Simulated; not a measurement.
# A basis-limit estimate, worked out

An elementary step of C3H13NSi, singlet (CH₆Si ([CH3][SiH3]) + C₂H₇N (CNC) → C₂H₉NSi (CN(C)[SiH3]) + CH₄; bonds formed: Si1–N7, C2–H6; bonds broken: Si1–C2, H6–N7). “Start” is the structure reached by relaxing down from the saddle towards the reactants; PBE0-D4/def2-TZVP structures. The saddle:

```
atom    x (Å)    y (Å)    z (Å)
 Si1  -1.3868   0.1386   0.2750
  C2  -0.0049  -0.8800   1.9544
  H3  -1.6808   1.0761   1.3859
  H4  -2.0058   0.8778  -0.9006
  H5  -2.0914  -1.1633   0.2143
  H6   0.4813  -0.4320   0.5464
  N7   0.3215   0.1183  -0.4819
  C8   0.9522   1.4286  -0.5564
  C9   0.4474  -0.6740  -1.6965
 H10  -0.9309  -1.2228   2.4251
 H11   0.4520  -0.1539   2.6380
 H12   0.6531  -1.7607   1.9214
 H13   1.9920   1.3290  -0.8779
 H14   0.9350   1.8906   0.4333
 H15   0.4244   2.0804  -1.2586
 H16  -0.1325  -0.2350  -2.5134
 H17   0.0782  -1.6839  -1.5092
 H18   1.4957  -0.7341  -1.9995
```

Program: an electronic-structure code. Basis: def2-TZVPP and def2-QZVPP. Cores are frozen in the correlated methods.

Energies in eV:

| quantity | saddle | start |
| --- | --- | --- |
| Hartree–Fock, triple zeta (X = 3) | -12640.03283 | -12642.86599 |
| Hartree–Fock, quadruple zeta (X = 4) | -12640.52158 | -12643.35016 |
| MP2 correlation, X = 3 | -25.37114 | -24.54532 |
| MP2 correlation, X = 4 | -26.96730 | -26.13484 |
| CCSD(T) correlation, X = 3 | -28.18788 | -27.47096 |

Question: Work out the barrier at the basis limit: extrapolate Hartree–Fock as E(X) = E∞ + A exp(−7.88 √X) and the MP2 correlation as E(X) = E∞ + B X^−2.97 (the exponents that Neese and Valeev fitted for def2-TZVPP and QZVPP), then add CCSD(T) − MP2 in triple zeta.

Answer: Each step is linear, so take the differences first (saddle − start): Hartree–Fock 2.83316 (X = 3) and 2.82858 (X = 4); MP2 correlation -0.82582 and -0.83246; CCSD(T) correlation -0.71692.
Two points give E∞ = E(4) + w [E(4) − E(3)], with w = 1/(exp(7.88 (2 − √3)) − 1) = 0.1377 for Hartree–Fock and w = 1/((4/3)^2.97 − 1) = 0.7407 for the correlation.
Hartree–Fock: 2.82858 + 0.1377 × (-0.00458) = 2.8279 eV.
MP2 correlation: -0.83246 + 0.7407 × (-0.00664) = -0.8374 eV.
CCSD(T) − MP2: -0.71692 − (-0.82582) = 0.1089 eV.
Sum: 2.8279 + (-0.8374) + 0.1089 = 2.0994 eV, or 48.41 kcal/mol. Plain CCSD(T) in triple zeta gives 2.1162 eV, so the larger basis shifts the result by -0.0168 eV.

T1 diagnostic: at most 0.011.

Labels in which every atom is bracketed show which atoms are joined, not bond orders.

For scale, one of the runs: CCSD(T)/def2-TZVPP, 348 basis functions, launched by `dft run in.yaml --threads 4 --pin off --events-out ev --progress --plain --max-ram 46080MiB --backend cuda --devices 0, --max-vram 37GiB`. Hardware: 4 CPU threads of an AMD EPYC 7R13 and a share of one NVIDIA H100, shared host. Wall time 4.6 s; peak host memory 0.9 GiB.
